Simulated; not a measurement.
Species: Si29H32(OCH3)4 nanodot, groups spread as far apart as possible, charge 0, multiplicity 1, gas phase. Level: PBE0-D3(BJ)/def2-SVP // PBE-D3(BJ)/def2-SVP.  1 Ha = 27.2114 eV.

| state (all at the geometry of the parent) | total energy (Ha) |
|---|---|
| parent, N electrons | -8868.83525 |
| N − 1 electrons | -8868.55250 |
| N + 1 electrons | -8868.87342 |

Question: Work out the vertical ionisation energy, the vertical electron affinity, and from them the chemical potential μ = −(IE + EA)/2, the hardness η = IE − EA and the electrophilicity μ²/(2η).

Answer: IE = E(N − 1) − E(N) = 0.28275 Ha = 7.69 eV. EA = E(N) − E(N + 1) = 0.03817 Ha = 1.04 eV. Both are measured against an electron at rest far away. Fundamental gap IE − EA = 6.65 eV. The basis has no diffuse functions, which puts the anion too high, so the affinity is too small and the gap too large. μ = −(7.69 + 1.04)/2 = -4.37 eV. η = 6.65 eV. μ²/(2η) = 1.44 eV.
